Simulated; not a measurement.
The mean radii <r> (bohr) of the occupied orbitals of an atom or ion are listed with their occupations. Calculated with a radial shooting solver on a logarithmic mesh with Libxc functionals: Dirac Kohn-Sham, PBE, spin-unpolarised, spherical densities, point nucleus.

| orbital | occ. | <r> |
|---|---|---|
| 1s1/2 | 2 | 0.01342 |
| 2s1/2 | 2 | 0.05555 |
| 2p1/2 | 2 | 0.04493 |
| 2p3/2 | 4 | 0.05531 |
| 3s1/2 | 2 | 0.1447 |
| 3p1/2 | 2 | 0.1359 |
| 3p3/2 | 4 | 0.1546 |
| 3d3/2 | 4 | 0.1332 |
| 3d5/2 | 6 | 0.1387 |
| 4s1/2 | 2 | 0.3143 |
| 4p1/2 | 2 | 0.3125 |
| 4p3/2 | 4 | 0.3493 |
| 4d3/2 | 4 | 0.3456 |
| 4d5/2 | 6 | 0.3566 |
| 4f5/2 | 6 | 0.3448 |
| 4f7/2 | 8 | 0.3502 |
| 5s1/2 | 2 | 0.6530 |
| 5p1/2 | 2 | 0.6786 |
| 5p3/2 | 4 | 0.7572 |
| 5d3/2 | 4 | 0.8439 |
| 5d5/2 | 6 | 0.8713 |
| 6s1/2 | 2 | 1.413 |
| 6p1/2 | 2 | 1.556 |
| 6p3/2 | 4 | 1.752 |
| 5f5/2 | 3 | 1.266 |

Name the element and its charge. Open shells, if any, fill j = l - 1/2 first.

Answer. Z = 93, neptunium, charge +4: Np4+ in [Rn] 5f3. The 1s radius gives Z: for a bare nucleus <r> = (2 gamma + 1)/(2Z) with gamma = sqrt(1 - (Z/c)^2), 0.01327 bohr for Z = 93, and screening makes it slightly larger (0.01342 here). The occupations add up to 89, and the charge is Z minus that.

Time and hardware: the calculation behind this took 0.21 s on one thread (processor not recorded).
